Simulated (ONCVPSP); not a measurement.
Transferability test, ONCV potential for U

* Element: uranium (U)
* Generator: ONCVPSP 4.0.1
* Type: optimised norm-conserving Vanderbilt (ONCV)
* Functional: LDA (Perdew-Zunger)
* Relativity: scalar-relativistic
* Frozen core: [Xe] 4f14 5d10
* Valence charge: 14
* Reference configuration: 5f3 6s2 6p6 6d1 7s2
* Partial waves: 6s+7s: rc 2.80 bohr, ncon 5, nbas 10, qcut 3.9 1/bohr, 3 projectors, debl 3.7 Ha; 6p: rc 1.85 bohr, ncon 4, nbas 8, qcut 2.9 1/bohr, 1 projector; 6d: rc 4.00 bohr, ncon 4, nbas 9, qcut 4.5 1/bohr, 3 projectors, debl 0.3 Ha; 5f: rc 1.20 bohr, ncon 3, nbas 7, qcut 8 1/bohr, 3 projectors, debl 0.8 Ha
* Local potential: polynomial inside 0.85 bohr (lpopt 4, dvloc0 1 Ha)
* Core correction: none

Energies are relative to the spin-unpolarised reference configuration 5f3 6s2 6p6 6d1 7s2; without spin polarisation the order of configurations can differ from experiment. Not all tests gave a result: 1 of 4 tests not solved or not reliable.

```csv
valence configuration,charge,ΔE all-electron (eV),error AE − PS (meV)
5f3 6s2 6p6 6d1 7s1,+1,6.931,-4.4
5f3 6s2 6p6 6d1 7s0,+2,19.277,-14
5f4 6s2 6p6 6d1 7s0,+1,8.262,+7.2
```

Levels in the configuration 5f3 6s2 6p6 6d1 7s1:

```csv
level,all-electron (eV),pseudo (eV)
5f,-9.590,-9.621
6s,-54.232,-54.251
6p,-29.498,-29.497
6d,-8.098,-8.094
7s,-9.571,-9.572
```

Note: ghosts flagged at negative energy: s at -148.0 eV, p at -192.7 eV, d at -6.6 eV; GHOST(+) flagged for s at 182.4 eV, f at 223.0 eV. A true bound ghost makes a file unfit for plane-wave use.

The ONCVPSP run behind this took 7.3 s (wall time) on one thread (processor not recorded).
